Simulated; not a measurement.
Program: an electronic-structure code. Geometries: PBE0-D4/def2-TZVP. ΔE: electronic, gas phase. CBS: MP2 limit from def2 TZ/QZ plus the TZ coupled-cluster correction, frozen cores. This one scheme is used for every species. Functionals use def2-TZVPP. One conformer a species, not always the lowest. Close contacts that the SMILES don't draw, and that count in the energies: H···Al 1.94 Å in `B[O][Al]1[BH][SiH2]1`; H···Al 1.90 Å in `[SiH3][Al]1[BH][SiH2]1`.

Reaction (formal exchange of groups at the Al–O bond): `B[O][Al]1[BH][SiH2]1` + SiH₄ → `[SiH3][Al]1[BH][SiH2]1` + `BO`

`B[O][Al]1[BH][SiH2]1`:

```xyz
10

B     2.376   -1.299    0.053
O     1.554   -0.394   -0.504
Al    0.091    0.441   -0.587
B    -1.510    1.571   -0.940
Si   -2.065    0.629    0.559
H     3.465   -1.465   -0.426
H     2.014   -1.925    1.017
H    -1.934    2.398   -1.674
H    -3.116    0.344    1.576
H    -0.875   -0.299    0.926
```

SiH₄:

```xyz
5

Si    0.000    0.000    0.000
H    -0.814    1.199    0.323
H     0.911    0.310   -1.131
H    -0.898   -1.120   -0.380
H     0.801   -0.389    1.188
```

`[SiH3][Al]1[BH][SiH2]1`:

```xyz
10

Si    0.485    0.870    2.077
Al    0.507   -0.270   -0.093
B     0.698   -1.257   -1.833
Si   -1.020   -0.582   -1.970
H     1.776    0.660    2.787
H     0.280    2.333    1.896
H    -0.613    0.342    2.932
H     1.446   -1.914   -2.475
H    -1.245    0.208   -0.639
H    -2.314   -0.389   -2.681
```

`BO`:

Cartesian coordinates in Å:
```
B 0.329 0.032 0.261
O -0.816 0.421 -0.335
H 0.796 0.778 1.071
H 0.841 -1.018 -0.022
H -1.149 -0.213 -0.976
```

```tsv
level	ΔE (kJ/mol)
r2SCAN	100.8
HF/def2-TZVPP	132.0
```

Task: What does CCSD(T)/CBS give? (An estimate is asked.)

Result: The calculation gave: +106.1 kJ/mol. The listed levels differ from it by -5.3, 25.9 kJ/mol.

Largest T1 diagnostic among the species: 0.016.

In def2-TZVPP, CCSD(T) changes the Hartree–Fock value by −26.1 kJ/mol (the triples alone add −4.4 kJ/mol) and MP2 changes it by −18.6 kJ/mol. From PBE to PBE0 (25 % exact exchange), in def2-TZVPP and without D4, ΔE moves by +7.1 kJ/mol.

CCSD(T)/CBS has its own doubt, a few kJ/mol and more with outer-core shells, so smaller differences from it don't rank the levels.

Wall times of runs on species here (5 to 10 atoms): PBE0-D4/def2-TZVPP single point (4 runs), 0.45 to 6 s each; PBE0-D4/def2-TZVP relaxation (4 runs), 2 s to 3.7 min each; PBE0-D4/def2-TZVP vibrational analysis (4 runs), 9 s to 4 min each; CCSD(T)/def2-TZVPP single point (4 runs), 1 s to 11 min each. They ran on 2 threads of Arm Neoverse V1 or Arm Neoverse V2 (where recorded). Some hosts were shared with other jobs. The program was a development build.
